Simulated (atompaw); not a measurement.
**Cutoff test, B (Z = 5), PAW (atompaw)**

B, PAW, made with atompaw 4.2.0.5 (PBEsol, scalar-relativistic). Core [He], reference 2s2 2p1. Waves: 2s (bound): rc 1.85 bohr; 2s channel at 4.35 Ry: rc 2.80 bohr; 2p (bound): rc 2.80 bohr; 2p channel at 1.4 Ry: rc 2.80 bohr; 3d channel at -0.15 Ry: rc 2.80 bohr. Local part: bessel scheme, radius 2.45 bohr. Core correction: smooth core density matched at 1.95 bohr. Augmentation charge: besselshape compensation charge, radius 2.20 bohr; PAW radius 2.80 bohr; waves and projectors: custom rrkj vanderbiltortho.

The pseudo-atom Hamiltonian at the reference potential is diagonalised in spherical Bessel functions j_l(qr) that vanish at 20 bohr, with q² up to the cutoff. All-electron valence levels (Ry): 2s -0.6880, 2p -0.2613.

Problem. How do the lowest levels (Ry) of each channel move with the cutoff, and are there ghosts?

Solution.

```json
{"cutoff (Ry)": "8", "s #1": "-0.6873", "p #1": "-0.2601", "d #1": "0.0669", "d #2": "0.1630", "f #1": "0.1130", "f #2": "0.2452", "Σ f·Δε (mRy)": "2.7"}
{"cutoff (Ry)": "10", "s #1": "-0.6877", "p #1": "-0.2612", "d #1": "0.0669", "d #2": "0.1630", "f #1": "0.1130", "f #2": "0.2452", "Σ f·Δε (mRy)": "0.8"}
{"cutoff (Ry)": "12", "s #1": "-0.6879", "p #1": "-0.2612", "d #1": "0.0669", "d #2": "0.1630", "f #1": "0.1130", "f #2": "0.2452", "Σ f·Δε (mRy)": "0.4"}
{"cutoff (Ry)": "15", "s #1": "-0.6879", "p #1": "-0.2613", "d #1": "0.0669", "d #2": "0.1630", "f #1": "0.1130", "f #2": "0.2452", "Σ f·Δε (mRy)": "0.2"}
{"cutoff (Ry)": "400", "s #1": "-0.6880", "p #1": "-0.2613", "d #1": "0.0669", "d #2": "0.1630", "f #1": "0.1130", "f #2": "0.2452", "Σ f·Δε (mRy)": "0.0"}
```

Result: no extra level below or beside the all-electron valence levels (s, p, d, f tested); 10 mRy is reached at 8 Ry and 1 mRy at 10 Ry.

Time and hardware: the atompaw run behind this took 0.67 s (wall time) on one thread (processor not recorded).
